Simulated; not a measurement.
Ionisation ladder of californium, from Cf XLV to Cf LXVI. Each ion is in the ground configuration listed by NIST, and IE = E(next ion) - E(this ion). All-electron calculation, Dirac Kohn-Sham, PBE, spin-unpolarised, spherical densities, point nucleus; open shells are shared between the two j in proportion to 2j + 1. Program: a radial shooting solver on a logarithmic mesh with Libxc functionals.

species        configuration  E (hartree)  IE, Delta-SCF (eV)  -e(HOMO) (eV)   HOMO  <r> HOMO (bohr)  IE, NIST (eV)    kind  error (eV)
Cf XLV         [Kr] 4d10 4f8  -31946.6442              2201.9         2154.0  4f7/2            0.287           2130  theory       +71.9
Cf XLVI        [Kr] 4d10 4f7  -31865.7268              2280.7         2232.1  4f7/2            0.285           2220  theory       +60.7
Cf XLVII       [Kr] 4d10 4f6  -31781.9129              2360.5         2311.3  4f7/2            0.282           2320  theory       +40.5
Cf XLVIII      [Kr] 4d10 4f5  -31695.1652              2441.4         2391.4  4f7/2            0.280           2410  theory       +31.4
Cf XLIX        [Kr] 4d10 4f4  -31605.4464              2523.2         2472.6  4f7/2            0.277           2490  theory       +33.2
Cf L           [Kr] 4d10 4f3  -31512.7197              2606.1         2554.7  4f7/2            0.275           2580  theory       +26.1
Cf LI          [Kr] 4d10 4f2  -31416.9488              2689.9         2637.8  4f7/2            0.273           2670  theory       +19.9
Cf LII         [Kr] 4d10 4f1  -31318.0973              2774.7         2722.0  4f7/2            0.271           2750  theory       +24.7
Cf LIII            [Kr] 4d10  -31216.1296              3219.8         3149.4  4d5/2            0.293           3186  theory       +33.8
Cf LIV              [Kr] 4d9  -31097.8047              3299.0         3228.0  4d5/2            0.292           3261  theory       +38.0
Cf LV               [Kr] 4d8  -30976.5678              3378.8         3307.1  4d5/2            0.290           3340  theory       +38.8
Cf LVI              [Kr] 4d7  -30852.3976              3459.2         3386.8  4d5/2            0.289           3424  theory       +35.2
Cf LVII             [Kr] 4d6  -30725.2733              3540.2         3467.1  4d5/2            0.287           3503  theory       +37.2
Cf LVIII            [Kr] 4d5  -30595.1746              3621.7         3547.9  4d5/2            0.286           3581  theory       +40.7
Cf LIX              [Kr] 4d4  -30462.0812              3703.7         3629.2  4d5/2            0.284           3747  theory       -43.3
Cf LX               [Kr] 4d3  -30325.9735              3786.2         3711.1  4d5/2            0.283           3828  theory       -41.8
Cf LXI              [Kr] 4d2  -30186.8323              3869.3         3793.4  4d5/2            0.281           3915  theory       -45.7
Cf LXII             [Kr] 4d1  -30044.6392              3952.8         3876.3  4d5/2            0.280           3998  theory       -45.2
Cf LXIII                [Kr]  -29899.3762              4483.2         4295.6  4p3/2            0.285           4329  theory      +154.2
Cf LXIV    [Ar] 3d10 4s2 4p5  -29734.6202              4567.1         4377.9  4p3/2            0.284           4407  theory      +160.1
Cf LXV     [Ar] 3d10 4s2 4p4  -29566.7819              4651.2         4460.5  4p3/2            0.283           4494  theory      +157.2
Cf LXVI    [Ar] 3d10 4s2 4p3  -29395.8539              4735.4         4543.2  4p3/2            0.282           4570  theory      +165.4

Reference values: NIST Atomic Spectra Database (exp. = measured, semi-emp. = semi-empirical, theory = theoretical value adopted there). The ionisation energy per charge of the ion left behind rises most, in proportion, at Cf LIII ([Kr] 4d10), from 53.359 to 60.751 eV. Spin polarisation and multiplet splitting are left out, so open shells lie too high by an amount that depends on their filling. Sharing an open shell by 2j + 1 raises it above the true ground level by a part of the spin-orbit splitting, which enters the differences from NIST.

Beside tabulated values, note that spin-unpolarised runs miss the spin-polarisation part of the exchange energy of open shells.

Time and hardware: 23 timed runs behind this needed 0.08 to 0.13 s of wall time each (median 0.1 s), on one thread (processor not recorded).
